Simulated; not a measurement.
A set of 12 reactions (ligand exchange), with CCSD(T)/CBS values in kJ/mol:

| reaction | ΔE |
| --- | --- |
| `BC(N)=O` + `N[SiH2][TeH]` → `B[Te][SiH2]N` + `NC=O` | -62.3 |
| `C[Se][GeH3]` + `CC#CS` → `CC#C[S][GeH3]` + `C[SeH]` | 7.3 |
| `CN[SiH2][SiH3]` + `N[SiH](O)S` → `N[SiH](O)S[SiH3]` + `CN[SiH3]` | -67.7 |
| `C[O][Al]([F])[O][SiH3]` + `OC(F)[SiH3]` → `FC([SiH3])O[SiH3]` + `C[O][Al]([OH])[F]` | 25.1 |
| `CC[N](C)[InH2]` + `CC(C)(C)N` → `CC(C)(C)[NH][InH2]` + `CCNC` | -1.6 |
| `O=C=[N][GaH][Cl]` + HBr → `[Cl][GaH][Br]` + `N=C=O` | -44.0 |
| `[SiH3][AlH][Br]` + HCl → `[SiH3][AlH][Cl]` + HBr | 2.1 |
| `O[SiH](P)S` + `[OH][SbH2]` → `P[O][SbH2]` + `O[SiH2]S` | 33.1 |
| `C[SiH](O)O[SiH](O)O` + `N[SiH](F)F` → `O[SiH](O)N[SiH](F)F` + `C[SiH](O)O` | 63.2 |
| `C[SiH](O)F` + H₂Se → `O[SiH](F)[SeH]` + CH₄ | -65.1 |
| `C[SiH](N)CN` + HBr → `C[SiH](N)Br` + CH₃NH₂ | -123.0 |
| `C=C[SiH2][AsH2]` + `O[SiH2]F` → `C=C[SiH2]O[SiH2]F` + `[AsH3]` | -77.5 |

Gas-phase electronic energies from the program, PBE0-D4/def2-TZVP geometries. CCSD(T)/CBS is the MP2 limit (def2-TZVPP, def2-QZVPP) plus CCSD(T) − MP2 in def2-TZVPP, frozen cores. This one scheme is used for every species. Functionals use def2-TZVPP. B3LYP here is the variant with VWN-RPA as its local correlation; programs differ in this. def2 core potentials past Kr. For As, Br, Ga, Ge, In, Sb, Se, Te outer-core shells are correlated without core-valence functions, which leaves a few kJ/mol of doubt a bond. Scalar relativity is left out up to krypton. Each species was taken in one conformer, which may not be the lowest. Close contacts that the SMILES don't draw, and that count in the energies: O···B 1.68 Å in `BC(N)=O`.

Q: Give the mean, mean absolute and largest difference (level minus CCSD(T)/CBS, kJ/mol) for: r2SCAN-D4, B3LYP-D4, ωB97X-V, B2PLYP, PBE, r2SCAN, PBE0, HF/def2-TZVPP, CCSD/def2-TZVPP, CCSD(T)/def2-TZVPP, HF/def2-QZVPP, MP2/def2-QZVPP, SCS-MP2/def2-QZVPP, MP2/CBS(def2). (Estimate.)

A: the program gave:
```
             level  mean  mean absolute  largest
         r2SCAN-D4   0.7            3.1      8.2
          B3LYP-D4  -0.7            2.5     -4.1
           ωB97X-V   0.6            3.0     13.0
            B2PLYP  -1.1            2.4     -6.2
               PBE   3.1            7.0     19.5
            r2SCAN   0.6            3.4      8.8
              PBE0   2.3            5.1     12.6
     HF/def2-TZVPP  -5.4            9.4    -26.4
   CCSD/def2-TZVPP   0.6            3.0     -6.1
CCSD(T)/def2-TZVPP   0.9            2.1      5.7
     HF/def2-QZVPP  -5.6           10.2    -29.2
    MP2/def2-QZVPP  -1.8            2.3    -10.2
SCS-MP2/def2-QZVPP  -2.5            3.4     -9.8
     MP2/CBS(def2)  -2.1            2.9    -11.2
```

The largest T1 diagnostic in the set is 0.018, for `N=C=O` (customary mark 0.02).

CCSD(T)/CBS is a level of theory with its own doubt, and the functionals carry their triple-zeta basis error, so these figures describe this set and don't rank the functionals.

Wall times of runs on species here (2 to 18 atoms): PBE0-D4/def2-TZVPP single point (46 runs), 0.2 to 6.5 s each on 2 to 8 threads, plus one NVIDIA H100 GPU for 5 of the runs; r2SCAN-D4/def2-TZVPP single point (46 runs), 0.55 to 7.5 s each on 2 to 8 threads, plus one NVIDIA H100 GPU for 5 of the runs; wB97X-V/def2-TZVPP single point (46 runs), 0.6 to 13 s each on 2 to 8 threads, plus one NVIDIA H100 GPU for 5 of the runs; MP2/def2-QZVPP single point (36 runs), 3.4 to 42 s each on 2 to 8 threads, plus one NVIDIA H100 GPU for 4 of the runs; PBE0-D4/def2-TZVP relaxation (46 runs), 0.65 to 78 s each on 2 to 8 threads, plus one NVIDIA H100 GPU for 5 of the runs; PBE0-D4/def2-TZVP vibrational analysis (38 runs), 1.5 s to 5.1 min each on 2 to 8 threads, plus one NVIDIA H100 GPU for one of the runs. They ran on various AMD EPYC, Arm Neoverse and Intel Xeon processors (where recorded). Some hosts and some GPUs were shared, and the program was a development build.
